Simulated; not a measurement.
Mc I, configuration [Rn] 5f14 6d10 7s2 7p1 6f2 (a chosen configuration; the ground configuration is not known). Method: Dirac Kohn-Sham, PBE, spin-unpolarised, spherical densities, finite nucleus; open shells fill j = l - 1/2 first; Fermi nuclear charge, rms radius 6.1 fm (estimated from 0.836 A^(1/3) + 0.57 fm); computed with a radial shooting solver on a logarithmic mesh with Libxc functionals.

Radial electron density D(r) = 4 pi r^2 rho(r):

r (bohr),D(r) (e/bohr)
0.000626,55.96
0.0008901,79.49
0.001276,109.8
0.001829,145.1
0.0026,180.1
0.003727,207.8
0.005342,217.0
0.007656,203.2
0.01089,181.7
0.0156,183.5
0.02237,218.4
0.0318,232.5
0.04558,200.3
0.06534,213.9
0.0929,236.2
0.1332,174.1
0.1909,187.7
0.2736,135.0
0.389,79.27
0.5575,73.57
0.7991,38.86
1.136,21.22
1.629,10.36
2.334,3.241
3.319,0.5351
4.758,0.1094
6.819,0.1684
9.775,0.2112
13.9,0.1093
19.92,0.01413
28.55,0.0003942

D(r) has 6 maxima, at r = 0.00513, 0.0291, 0.0858, 0.202, 0.464, 9.24 bohr, and minima at 0.0129, 0.0514, 0.148, 0.392, 4.91 bohr, inside which lie 2.30, 10.45, 30.38, 63.54, 113.13 electrons.

Cost: the calculation behind this needed 0.32 s on one thread of Arm Neoverse N1. The host was shared with other jobs.
